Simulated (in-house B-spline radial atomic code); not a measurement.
Response and correlation along the 22-electron series, closed shell [Ar] (3d3/2)4; the second-order energy is extrapolated in partial waves. Computed with a B-spline radial code for spherical atoms: relativistic RPA and second-order many-body perturbation theory on Dirac-Hartree-Fock.

Closed in jj coupling only.

```csv
ion,Z,dipole polarisability (bohr³),quadrupole polarisability (bohr⁵),ratio of RPA to uncoupled dipole,second order correlation energy (Eh),C6 of two such ions (Eh bohr⁶)
Cm74+,96,0.0010196,1.4946e-05,1.0082,-1.3855,3.7313e-05
Bk75+,97,0.00097062,1.3731e-05,1.0081,-1.3896,3.4659e-05
Cf76+,98,0.00092433,1.2625e-05,1.008,-1.3941,3.2217e-05
Es77+,99,?,?,?,?,?
Fm78+,100,0.00083914,1.0699e-05,1.0078,-1.403,2.79e-05
Md79+,101,0.00079996,9.8611e-06,1.0077,-1.4076,2.5991e-05
No80+,102,?,?,?,?,?
Lr81+,103,0.00072772,8.3957e-06,1.0074,-1.4175,2.2605e-05
Rf82+,104,0.00069443,7.7555e-06,1.0072,-1.4227,2.1104e-05
```

**Question.** Fill in the row of Es77+.

**Answer.** dipole polarisability (bohr³): 0.00088055; quadrupole polarisability (bohr⁵): 1.1618e-05; ratio of RPA to uncoupled dipole: 1.0079; second order correlation energy (Eh): -1.3985; C6 of two such ions (Eh bohr⁶): 2.997e-05.

**Question.** Fill in the row of No80+.

**Answer.** dipole polarisability (bohr³): 0.00076286; quadrupole polarisability (bohr⁵): 9.0955e-06; ratio of RPA to uncoupled dipole: 1.0075; second order correlation energy (Eh): -1.4125; C6 of two such ions (Eh bohr⁶): 2.4231e-05.

**Question.** How fast does the dipole polarisability fall along the series?

**Answer.** From 0.00102 to 0.0006944 bohr³; a fit of its logarithm against log Z from Z = 96 to 104 has slope -4.80.

Timing: 9 timed runs behind this took 1.8 to 2.8 s of wall time each (median 2.5 s), on one thread (processor not recorded).
